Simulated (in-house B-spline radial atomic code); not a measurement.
Configurations of the nobelium ion No²⁺, with energies counted from [Rn] 5f14. Computed with a B-spline radial code for spherical atoms: Dirac-Hartree-Fock, average of configuration, Fermi nucleus of rms radius 5.89892 fm. Energies include first-order Breit, QED and recoil terms.

Occupations are held fixed; configurations that lie above the ionisation limit could autoionise.

```tsv
configuration	E - E(ref) (eV)	highest orbital	its <r> (bohr)
[Rn] (5f5/2)5 (5f7/2)8 (8p3/2)1	18.503	8p3/2	7.853
[Rn] (5f5/2)5 (5f7/2)8 (9d5/2)1	22.479	9d5/2	15.87
[Xe] 4f14 5d10 5f14 6s2 (6p1/2)2 (6p3/2)3 (6g9/2)1	38.569	6g9/2	14.64
[Xe] 4f14 5d10 5f14 6s2 (6p1/2)1 (6p3/2)4 10s1	55.558	10s1/2	15.39
[Xe] 4f14 5d10 5f14 6s2 (6p1/2)1 (6p3/2)4 (10d5/2)1	56.902	10d5/2	22.22
[Xe] (4f5/2)6 (4f7/2)7 5d10 5f14 6s2 6p6 7s1	624.88	7s1/2	3.145
[Xe] (4f5/2)6 (4f7/2)7 5d10 5f14 6s2 6p6 (9g9/2)1	643.73	9g9/2	37.12
```

Task: Order these further configurations by energy, lowest first.
A. [Xe] 4f14 (5d3/2)3 (5d5/2)6 5f14 6s2 6p6 (7p1/2)1
B. [Xe] 4f14 (5d3/2)4 (5d5/2)5 5f14 6s2 6p6 (8p1/2)1
C. [Xe] 4f14 (5d3/2)4 (5d5/2)5 5f14 6s2 6p6 (10g7/2)1
D. [Rn] (5f5/2)5 (5f7/2)8 (10d3/2)1
E. [Xe] 4f14 (5d3/2)4 (5d5/2)5 5f14 6s2 6p6 (8g9/2)1

Result: D (23.456 eV), B (162.45 eV), E (168.84 eV), C (169.53 eV), A (171.33 eV).

Task: How far above the reference does [Xe] 4f14 5d10 5f14 6s2 (6p1/2)2 (6p3/2)3 (8g9/2)1 lie?

Result: 40.058 eV; its least bound orbital is 8g9/2 with <r> = 28.62 bohr.

Task: How far above the reference does [Xe] 4f14 5d10 5f14 6s2 (6p1/2)1 (6p3/2)4 (7f7/2)1 lie?

Result: 54.682 eV; its least bound orbital is 7f7/2 with <r> = 10.6 bohr.

Cost: 14 timed runs behind this needed 1.8 to 6.3 s of wall time each (median 2 s), on one thread (processor not recorded).
